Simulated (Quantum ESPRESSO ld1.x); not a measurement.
Th IV, 87 electrons, occupied as [Rn] 5f1. All-electron calculation, Dirac Kohn-Sham, revPBE, spin-unpolarised, spherical densities, point nucleus; open shells are shared between the two j in proportion to 2j + 1. Program: ld1.x of Quantum ESPRESSO 7.5.

Unscreened Slater integrals over Kohn-Sham orbitals (hartree). Large and small components are both included.

\begin{tabular}{lr}
integral & value \\ \hline
F0(5f7/2,5f7/2) & 0.56936 \\
F2(5f7/2,5f7/2) & 0.27862 \\
F4(5f7/2,5f7/2) & 0.17927 \\
F6(5f7/2,5f7/2) & 0.13053 \\
F0(5f7/2,5f5/2) & 0.57585 \\
F2(5f7/2,5f5/2) & 0.28186 \\
F4(5f7/2,5f5/2) & 0.18142 \\
G2(5f7/2,5f5/2) & 0.28164 \\
G4(5f7/2,5f5/2) & 0.18130 \\
G6(5f7/2,5f5/2) & 0.13204 \\
F0(5f7/2,6p3/2) & 0.50148 \\
F2(5f7/2,6p3/2) & 0.23807 \\
G2(5f7/2,6p3/2) & 0.17925 \\
G4(5f7/2,6p3/2) & 0.12923 \\
F0(5f7/2,6p1/2) & 0.53862 \\
G4(5f7/2,6p1/2) & 0.15352 \\
F0(5f7/2,6s1/2) & 0.57224 \\
G3(5f7/2,6s1/2) & 0.20020 \\
F0(5f5/2,5f5/2) & 0.58257 \\
F2(5f5/2,5f5/2) & 0.28538 \\
F4(5f5/2,5f5/2) & 0.18378 \\
F0(5f5/2,6p3/2) & 0.50540 \\
F2(5f5/2,6p3/2) & 0.23764 \\
G2(5f5/2,6p3/2) & 0.17563 \\
G4(5f5/2,6p3/2) & 0.12713 \\
F0(5f5/2,6p1/2) & 0.54357 \\
G2(5f5/2,6p1/2) & 0.21441 \\
F0(5f5/2,6s1/2) & 0.57827 \\
G3(5f5/2,6s1/2) & 0.20003 \\
F0(6p3/2,6p3/2) & 0.46609 \\
F2(6p3/2,6p3/2) & 0.25656 \\
F0(6p3/2,6p1/2) & 0.49073 \\
G2(6p3/2,6p1/2) & 0.25711 \\
F0(6p3/2,6s1/2) & 0.51116 \\
G1(6p3/2,6s1/2) & 0.30744 \\
F0(6p1/2,6p1/2) & 0.52190 \\
F0(6p1/2,6s1/2) & 0.54847 \\
G1(6p1/2,6s1/2) & 0.37656 \\
F0(6s1/2,6s1/2) & 0.58108 \\
\end{tabular}

Run time: the calculation behind this took 1.9 s of wall time on one thread (processor not recorded).
